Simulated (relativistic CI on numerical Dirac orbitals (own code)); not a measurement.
**Line list: Electric-dipole lines, Bk22+**

Computed by Dirac-Coulomb-Breit CI, orbitals from a KLI potential per configuration, QED by a radiative potential, unscaled Slater integrals (own radial code, finite nucleus).

Configuration list (outside the closed core [Kr] 4d10 4f14): 5s²5p⁶5d⁷, 5s²5p⁶5d⁶5f, 5s²5p⁵5d⁸, 5s²5p⁶5d⁶6s, 5s²5p⁴5d⁹, 5s²5p⁶5d⁶5g, 5s5p⁶5d⁸, 5s²5p⁶5d⁶6p, 5s²5p⁶5d⁵6s², 5s²5p⁶5d⁵5f6s, 5s²5p⁶5d⁶6d, 5p⁶5d⁹, 5s²5p⁶5d⁵6p², 5s²5p⁶5d⁶7s, 5s5p⁵5d⁹, 5s5p⁶5d⁶6s². Levels of other configurations are missing.

| λ vac (nm) | Lower | Upper | A (s⁻¹) | E lower (cm⁻¹) | E upper (cm⁻¹) |
| --- | --- | --- | --- | --- | --- |
| 8.4445 | 5s²5p⁶5d⁷ ⁴F7/2 [4] | 5s²5p⁶5d⁶5f ⁴P°5/2 [199] | 1.58e+10 | 105784 | 1289987 |
| 8.5206 | 5s²5p⁶5d⁷ ⁴F7/2 [4] | 5s²5p⁶5d⁶5f ²F°7/2 [182] | 1.65e+10 | 105784 | 1279409 |
| 8.5322 | 5s²5p⁶5d⁷ ⁴F7/2 [4] | 5s²5p⁶5d⁶5f ⁴G°9/2 [179] | 1.01e+10 | 105784 | 1277809 |
| 8.5487 | 5s²5p⁶5d⁷ ⁴F7/2 [4] | 5s²5p⁶5d⁶5f ²G°9/2 [176] | 1.37e+10 | 105784 | 1275557 |
| 8.5541 | 5s²5p⁶5d⁷ ⁴F7/2 [4] | 5s²5p⁶5d⁶5f ²F°7/2 [175] | 2.84e+10 | 105784 | 1274815 |
| 8.5544 | 5s²5p⁶5d⁷ ²P3/2 [2] | 5s²5p⁶5d⁶5f ⁴D°5/2 [87] | 1.28e+10 | 21190 | 1190184 |
| 8.5699 | 5s²5p⁶5d⁷ ⁴P3/2 [6] | 5s²5p⁶5d⁶5f ⁴F°3/2 [197] | 3.61e+10 | 122781 | 1289656 |
| 8.5776 | 5s²5p⁶5d⁷ ⁴P3/2 [6] | 5s²5p⁶5d⁶5f ²F°5/2 [194] | 4.72e+10 | 122781 | 1288615 |
| 8.5959 | 5s²5p⁶5d⁷ ²H9/2 [5] | 5s²5p⁶5d⁶5f ²G°7/2 [190] | 1.96e+10 | 122140 | 1285489 |
| 8.5961 | 5s²5p⁶5d⁷ ⁴P5/2 [7] | 5s²5p⁶5d⁶5f ⁴P°5/2 [199] | 5.46e+10 | 126670 | 1289987 |
| 8.6241 | 5s²5p⁶5d⁷ ⁴F7/2 [4] | 5s²5p⁶5d⁶5f ⁴H°9/2 [171] | 5.10e+10 | 105784 | 1265323 |
| 8.6276 | 5s²5p⁶5d⁷ ⁴F7/2 [4] | 5s²5p⁶5d⁶5f ⁴F°5/2 [169] | 1.99e+10 | 105784 | 1264858 |
| 8.6362 | 5s²5p⁶5d⁷ ⁴F7/2 [4] | 5s²5p⁶5d⁶5f ⁴P°5/2 [166] | 2.07e+10 | 105784 | 1263697 |
| 8.6410 | 5s²5p⁶5d⁷ ²H9/2 [5] | 5s²5p⁶5d⁶5f ²F°7/2 [182] | 1.88e+10 | 122140 | 1279409 |
| 8.6530 | 5s²5p⁶5d⁷ ²H9/2 [5] | 5s²5p⁶5d⁶5f ⁴G°9/2 [179] | 2.44e+10 | 122140 | 1277809 |
| 8.6673 | 5s²5p⁶5d⁷ ²H9/2 [5] | 5s²5p⁶5d⁶5f ⁴H°11/2 [178] | 6.51e+10 | 122140 | 1275907 |
| 8.6703 | 5s²5p⁶5d⁷ ⁴F9/2 [1] | 5s²5p⁶5d⁶5f ²I°11/2 [58] | 7.80e+10 | 0 | 1153362 |
| 8.6717 | 5s²5p⁶5d⁷ ²D5/2 [3] | 5s²5p⁶5d⁶5f ⁴D°7/2 [83] | 1.02e+10 | 34812 | 1187995 |
| 8.6755 | 5s²5p⁶5d⁷ ²H9/2 [5] | 5s²5p⁶5d⁶5f ²F°7/2 [175] | 1.27e+10 | 122140 | 1274815 |
| 8.7063 | 5s²5p⁶5d⁷ ²D5/2 [3] | 5s²5p⁶5d⁶5f ²F°5/2 [78] | 4.17e+10 | 34812 | 1183400 |
| 8.7088 | 5s²5p⁶5d⁷ ²H11/2 [9] | 5s²5p⁶5d⁶5f ⁴I°13/2 [193] | 2.64e+10 | 140249 | 1288509 |
| 8.7114 | 5s²5p⁶5d⁷ ²D5/2 [3] | 5s²5p⁶5d⁶5f ⁴G°7/2 [77] | 4.77e+10 | 34812 | 1182736 |
| 8.7185 | 5s²5p⁶5d⁷ ⁴F7/2 [4] | 5s²5p⁶5d⁶5f ⁴G°7/2 [157] | 2.14e+10 | 105784 | 1252770 |
| 8.7328 | 5s²5p⁶5d⁷ ²P3/2 [2] | 5s²5p⁵5d⁸ ⁴P°5/2 [66] | 1.30e+10 | 21190 | 1166304 |
| 8.7365 | 5s²5p⁶5d⁷ ²P3/2 [2] | 5s²5p⁵5d⁸ ⁴P°5/2 [65] | 1.25e+10 | 21190 | 1165810 |
| 8.7447 | 5s²5p⁶5d⁷ ²H11/2 [9] | 5s²5p⁶5d⁶5f ⁴H°9/2 [189] | 1.91e+10 | 140249 | 1283803 |
| 8.7596 | 5s²5p⁶5d⁷ ⁴F9/2 [1] | 5s²5p⁶5d⁶5f ⁴F°9/2 [51] | 3.06e+10 | 0 | 1141606 |
| 8.7672 | 5s²5p⁶5d⁷ ²D5/2 [3] | 5s²5p⁶5d⁶5f ²D°3/2 [72] | 3.48e+10 | 34812 | 1175433 |
| 8.7809 | 5s²5p⁶5d⁷ ⁴F9/2 [1] | 5s²5p⁶5d⁶5f ²G°9/2 [49] | 2.92e+10 | 0 | 1138841 |
| 8.7870 | 5s²5p⁶5d⁷ ²P3/2 [2] | 5s²5p⁶5d⁶5f ⁴P°1/2 [61] | 4.09e+10 | 21190 | 1159238 |
| 8.7907 | 5s²5p⁶5d⁷ ²H11/2 [9] | 5s²5p⁶5d⁶5f ⁴G°9/2 [179] | 3.93e+10 | 140249 | 1277809 |
| 8.8216 | 5s²5p⁶5d⁷ ²H9/2 [5] | 5s²5p⁶5d⁶5f ⁴H°9/2 [159] | 1.47e+10 | 122140 | 1255721 |
| 8.8446 | 5s²5p⁶5d⁷ ²H9/2 [5] | 5s²5p⁶5d⁶5f ⁴G°7/2 [157] | 3.00e+10 | 122140 | 1252770 |
| 8.8597 | 5s²5p⁶5d⁷ ²P3/2 [2] | 5s²5p⁶5d⁶5f ⁴D°3/2 [57] | 3.06e+10 | 21190 | 1149900 |
| 8.8882 | 5s²5p⁶5d⁷ ⁴P5/2 [7] | 5s²5p⁶5d⁶5f ⁴F°3/2 [153] | 2.89e+10 | 126670 | 1251762 |
| 8.9136 | 5s²5p⁶5d⁷ ⁴F9/2 [1] | 5s²5p⁶5d⁶5f ⁴F°7/2 [45] | 3.43e+10 | 0 | 1121877 |
| 8.9261 | 5s²5p⁶5d⁷ ²P3/2 [2] | 5s²5p⁶5d⁶5f ²F°5/2 [50] | 1.85e+10 | 21190 | 1141496 |
| 8.9946 | 5s²5p⁶5d⁷ ⁴F9/2 [1] | 5s²5p⁶5d⁶5f ⁴G°9/2 [41] | 1.02e+10 | 0 | 1111772 |
| 9.0731 | 5s²5p⁶5d⁷ ⁴F9/2 [1] | 5s²5p⁶5d⁶5f ⁴F°7/2 [38] | 2.36e+10 | 0 | 1102165 |
| 9.2592 | 5s²5p⁶5d⁷ ²D5/2 [3] | 5s²5p⁵5d⁸ ²D°5/2 [42] | 1.37e+10 | 34812 | 1114820 |
| 9.4751 | 5s²5p⁶5d⁷ ⁴F9/2 [1] | 5s²5p⁵5d⁸ ⁴D°7/2 [26] | 3.03e+10 | 0 | 1055392 |
| 9.5743 | 5s²5p⁶5d⁷ ²H11/2 [9] | 5s²5p⁵5d⁸ ²G°9/2 [80] | 2.95e+10 | 140249 | 1184708 |
| 9.5990 | 5s²5p⁶5d⁷ ⁴F7/2 [4] | 5s²5p⁵5d⁸ ⁴D°5/2 [55] | 1.21e+10 | 105784 | 1147558 |
| 9.6718 | 5s²5p⁶5d⁷ ⁴F9/2 [1] | 5s²5p⁵5d⁸ ⁴F°9/2 [22] | 1.73e+10 | 0 | 1033937 |
| 9.7930 | 5s²5p⁶5d⁷ ²H9/2 [5] | 5s²5p⁵5d⁸ ⁴G°9/2 [53] | 8.24e+09 | 122140 | 1143276 |

Terms are leading LS components. Brackets give the number of a level in order of energy, since labels repeat. The list gives strong lines, with weight on those to low levels, without lines whose two gauges differ by over a factor of 2.5, among the lowest 200 of 2878 levels, so that lines to higher ones, which can be the strongest, are missing. Levels whose partners in the same complex of configurations lie outside the list can be far off, and so can their lines. Rates are taken at the computed energies, electric ones in the length gauge.

At this charge energies of transitions that change n are usually good to better than 1 %, and those within a shell (Δn = 0) to a few per cent. Terms inside the open d or f shell come out 10 to 20 % too wide with unscaled integrals.

LS names give the leading component of a level, which can be under half, so a name can repeat, a term be missing and a line seem to break the LS rules.

The run behind this took 2.5 s (wall time) on one thread (processor not recorded).
